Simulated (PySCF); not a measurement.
## MP2, SCS-MP2 and SOS-MP2 from spin components

System: ethylene carbonate (C$_{3}$H$_{4}$O$_{3}$), singlet, at a GFN2-xTB geometry. Level: MP2/STO-3G run with PySCF. Sums are taken with unrounded values, so a last digit can differ.

PySCF was given this input:
```python
from pyscf import gto, scf, mp

mol = gto.M(
    atom='''
O     2.023648   -0.101964   -0.022196
C     0.841292   -0.042389   -0.009227
O     0.025280   -1.109066    0.060159
C    -1.329230   -0.704059    0.056644
C    -1.252658    0.834151   -0.028325
O     0.135297    1.100975   -0.061921
H    -1.804684   -1.055102    0.976343
H    -1.829133   -1.152343   -0.806069
H    -1.710429    1.232215   -0.937789
H    -1.685980    1.329456    0.844623
''',
    basis='sto-3g',
    charge=0,
    spin=0,
    verbose=4,
)

mf = scf.RHF(mol)
mf.kernel()

pt = mp.MP2(mf, frozen=6)
pt.kernel()
print('E(MP2) = %.10f' % pt.e_tot)
```

It gave an SCF energy of -336.088681 Eh, a same-spin correlation energy of -0.054316 Eh and an opposite-spin one of -0.229930 Eh.

**Question.** Work out the MP2, SCS-MP2 (6/5 and 1/3) and SOS-MP2 (1.3 and 0) correlation and total energies.

**Answer.** MP2: -0.229930 + (-0.054316) = -0.284246 Eh, total -336.372927 Eh, as the program printed. SCS-MP2: 1.2 × (-0.229930) + (-0.054316)/3 = -0.294022 Eh, total -336.382702 Eh. SOS-MP2: 1.3 × (-0.229930) = -0.298909 Eh, total -336.387590 Eh. Opposite spins carry 81 % of the MP2 correlation; same-spin pairs are already kept apart by exchange.
